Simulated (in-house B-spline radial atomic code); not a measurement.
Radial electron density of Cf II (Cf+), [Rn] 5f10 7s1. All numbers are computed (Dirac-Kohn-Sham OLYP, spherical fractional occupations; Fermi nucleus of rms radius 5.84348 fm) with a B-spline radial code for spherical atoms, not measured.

Columns: r (bohr), 4πr²n(r) (electrons per bohr), bar.

```
0.000258     5.24 #
0.000327    7.385 ##
0.000413    10.25 ##
0.000523    14.14 ###
0.000661    19.27 ####
0.000836    26.05 ######
 0.00106    34.92 ########
 0.00134    46.03 ###########
 0.00169     59.6 ##############
 0.00214    76.03 #################
 0.00271     94.7 ######################
 0.00343    114.4 ##########################
 0.00433    133.1 ###############################
 0.00548    148.4 ##################################
 0.00693      157 ####################################
 0.00877      157 ####################################
  0.0111    149.4 ##################################
   0.014    140.1 ################################
  0.0178      138 ################################
  0.0225    150.6 ###################################
  0.0284    174.1 ########################################
  0.0359    191.7 ############################################
  0.0455    185.8 ###########################################
  0.0575      164 ######################################
  0.0727    158.6 ####################################
   0.092    180.5 #########################################
   0.116    187.5 ###########################################
   0.147    150.9 ###################################
   0.186      122 ############################
   0.236    136.3 ###############################
   0.298    132.8 ##############################
   0.377    85.93 ####################
   0.477    52.93 ############
   0.603    47.98 ###########
   0.763    39.96 #########
   0.965    26.74 ######
    1.22    17.52 ####
    1.54    10.94 ###
    1.95    5.472 #
    2.47    2.166 
    3.13   0.8334 
    3.95   0.3691 
       5   0.1476 
    6.33  0.04151 
       8 0.006499 
    10.1 0.0004476 
    12.8 1.054e-05
```

On this grid the curve has 4 maxima, near 0.00877, 0.0359, 0.116, 0.236 bohr.

The 5f7/2 radial function P(r) = rR(r), positive near the nucleus, with its small component Q(r) (sign convention: Q ≈ (P' + κP/r)/2c):

```
r (bohr)          P           Q
  0.0178   0.001342  -0.0001134
  0.0284   0.006664  -0.0005476
  0.0455    0.02945   -0.002328
  0.0727     0.1061   -0.007979
   0.116     0.2849    -0.02026
   0.186     0.4911    -0.03368
   0.298     0.3459    -0.02871
   0.477    -0.3542   -0.002401
   0.763    -0.9432     0.01559
    1.22    -0.8365     0.01227
    1.95    -0.4358    0.004765
    3.13    -0.1492    0.001162
       5   -0.03277   0.0001881
       8  -0.003409   1.571e-05
```

Cost: the calculation behind this needed 5.3 s on one thread (processor not recorded).
